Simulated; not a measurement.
`BC(F)C[SiH3]` → B• + 2 C• + F• + 8 H• + Si•  (atomization)

Isolated molecules relaxed with PBE0-D4/def2-TZVP; ΔE leaves out vibrations. CBS: MP2 limit from def2 TZ/QZ plus the TZ coupled-cluster correction, frozen cores. This one scheme is used for every species, atoms too. Functionals use def2-TZVPP. B3LYP here is the variant with VWN-RPA as its local correlation; programs differ in this. HSE06 is defined as in plane-wave codes. Open shells (•) are unrestricted, without spin–orbit coupling. Spin–orbit coupling would lower the free atoms: a little for B, C, F, Si. Each species was taken in one conformer, which may not be the lowest.

```tsv
level	ΔE (kJ/mol)	difference from CCSD(T)/CBS
B97M-V	4607.1	22.4
B3LYP-D4	4599.8	15.1
BHLYP-D4	4508.0	-76.7
CAM-B3LYP-D4	4625.1	40.4
B2PLYP	4547.6	-37.1
HSE06	4579.6	-5.1
BHLYP	4479.1	-105.6
LC-ωPBE	4582.0	-2.7
HF/def2-TZVPP	3491.0	-1093.7
HF/CBS(def2)	3496.6	-1088.1
CCSD(T)/CBS	4584.7	0
```

Largest T1 diagnostic among the species: 0.014.

From BLYP to BHLYP (50 % exact exchange), in def2-TZVPP and without D4, ΔE moves by −37.0 kJ/mol: exact exchange takes away binding that semilocal exchange gives to molecules. The D4 term adds +39.7 kJ/mol with B3LYP and +20.8 kJ/mol with PBE0; it sums over pairs of atoms, weighted by their polarisabilities, and B3LYP, whose exchange is more repulsive, gets the larger term. In def2-TZVPP, CCSD(T) changes the Hartree–Fock value by +992.6 kJ/mol (the triples alone add +51.5 kJ/mol) and MP2 changes it by +1036.2 kJ/mol; breaking electron pairs costs correlation energy, which Hartree–Fock lacks.

For atomizations the MP2-based limit and the directly extrapolated one differ by several kJ/mol either way, and by 10 to 25 for some Ge, Se and Sn compounds, so smaller differences from it don't rank the levels.

Wall times of runs on species here (13 atoms): LC-wPBE/def2-TZVPP single point, 5 s; CAM-B3LYP-D4/def2-TZVPP single point, 6.5 s; PBE0-D4/def2-TZVPP single point, 6.5 s; B97M-V/def2-TZVPP single point, 19 s; PBE0-D4/def2-TZVP relaxation, 96 s; CCSD(T)/def2-TZVPP single point, 6.1 min. They ran on 4 threads (processor not recorded). The program was a development build.
